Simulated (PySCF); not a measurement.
Work out the structure from these simulated measurements.

Elements present: B, C, H and N. Monoisotopic mass: 83.1078 u.

| Property | Result |
| --- | --- |
| 1H NMR | chemical shifts (computed TMS as zero) by class: 7.03 (2 H), 4.74 (1 H), 2.96 (6 H), 2.75 (2 H) ppm [GIAO B3LYP/pcSseg-2] |
| Dipole | 2.08 D [wB97X-D/def2-SVPD] |
| UV, first state | lowest singlet excitation: 5.61 eV (221 nm, f = 0.117) [TDDFT wB97X-D/def2-SVPD] |
| 13C NMR | chemical shifts (computed TMS as zero) by class: 44.9 (2 C), 44.2 (1 C) ppm [GIAO B3LYP/pcSseg-2] |
| Valence photoelectron | vertical ionisation energy: 9.31 eV [ΔSCF wB97X-D/def2-SVPD] |
| Triplet | lowest triplet excitation (Tamm–Dancoff): 4.73 eV [TDA wB97X-D/def2-SVPD] |
| Rotational structure | rotational constants A, B, C: 6.257, 2.187, 1.912 GHz [PBE0-D3(BJ)/def2-SVP] |
| Couplings | largest of the computed one-bond spin–spin couplings (means over like bonds): 11B–1H +144.3, 13C–1H +141.2 (×6), 13C–1H +134.7 (×2), 11B–1H +134.1 (×2), 13C–11B +44.4, 13C–11B +37.0, 15N–11B -31.2, 15N–13C -10.6 (×2) Hz [B3LYP/pcJ-1, spin–dipole term left out for some pairs] |
| Polarisability | 76.2 au [wB97X-D/def2-SVPD] |
| NMR, other nuclei | isotropic shieldings of nuclei other than C and H, by class: 16 (1 B), 56 (1 B), 109 (1 N) ppm [GIAO B3LYP/pcSseg-2] |

Gas-phase values; electronic properties from PySCF, density fitting. Levels stand in brackets. Isolated species at its PBE0-D3(BJ)/def2-SVP geometry (one conformer only). NMR values are class means; diastereotopic atoms form classes of their own.

Question: Which formula fits the mass and the elements?

Answer: C3H11B2N (calculated 83.1078). No other formula that holds each of these elements comes within 0.0003 u with a fitting electron parity and a possible valence count.

Question: Give a SMILES that accounts for the data.

Answer: Numbering: `[BH2:1][CH2:2][BH:3][N:4]([CH3:5])[CH3:6]`. 3 carbons fall into 2 classes; from least to most shielded: N-methyl carbon [C5/C6] (44.9 ppm, 2 C, up to 8.5 ppm apart in this geometry), sp3 carbon bound to boron [C2] (44.2 ppm). Hydrogen classes from least to most shielded: 2 H on a three-coordinate boron, B1 (7.03 ppm), 1 H on a three-coordinate boron, B3 (4.74 ppm), 6 H on 2 N-methyl carbons, C5/C6 (2.96 ppm, a mean of values up to 1.5 ppm apart in this geometry), 2 H on an sp3 carbon bound to boron, C2 (2.75 ppm). The other shieldings belong to: 16 ppm, three-coordinate boron [B1]; 56 ppm, three-coordinate boron [B3]; 109 ppm, boron-bound nitrogen [N4]. The couplings run between: +144.3 Hz, three-coordinate boron [B3] and its hydrogen; +141.2 Hz, N-methyl carbon [C5] and its hydrogen (with 5 like pairs); +134.7 Hz, sp3 carbon bound to boron [C2] and its hydrogen (with 1 like pair); +134.1 Hz, three-coordinate boron [B1] and its hydrogen (with 1 like pair); +44.4 Hz, sp3 carbon bound to boron [C2] and three-coordinate boron [B1]; +37.0 Hz, sp3 carbon bound to boron [C2] and three-coordinate boron [B3]; -31.2 Hz, boron-bound nitrogen [N4] and three-coordinate boron [B3]; -10.6 Hz, boron-bound nitrogen [N4] and N-methyl carbon [C5] (with 1 like pair). The first electron is taken from the HOMO, whose largest Löwdin shares are 0.47 on the boron-bound nitrogen, 0.10 on a three-coordinate boron, 0.09 on an N-methyl carbon and 0.08 on an N-methyl carbon. The optimised geometry has point group C1 and is an asymmetric top. Structure: `BCBN(C)C`. Computed isomers that give other values at the same levels: `CBNB(C)C` (13C chemical shifts (computed TMS as zero) by class: 9.3 (1 C), 8.5 (2 C) ppm); `BCB(C)NC` (13C chemical shifts (computed TMS as zero) by class: 42.9 (1 C), 33.6 (1 C), 10.5 (1 C) ppm); `BNBCCC` (rotational constant A: 17.711 GHz; this holds for the one conformer computed). The assignments are read from this structure; whether some other isomer fits the data as well wasn't checked.

Conformer computed: `[BH2:1][CH2:2][BH:3][N:4]([CH3:5])[CH3:6]`: B1–C2–B3–N4 -83°, C2–B3–N4–C5 -179°.

Wall time of the runs with 17 atoms in the input: B3LYP/pcJ-1 indirect spin-spin coupling, 60 s; B3LYP/pcSseg-2 NMR shielding (3 runs), 56 s to 2.2 min each; PBE0-D3(BJ)/def2-SVP geometry optimisation (2 runs), 55 s to 2.2 min each; TDDFT wB97X-D/def2-SVPD, 1.7 min. They ran on one thread of Arm Neoverse N1 or Arm Neoverse V1 (where recorded). Each time covers all that its run computed. Some hosts were shared, so the times are rough.
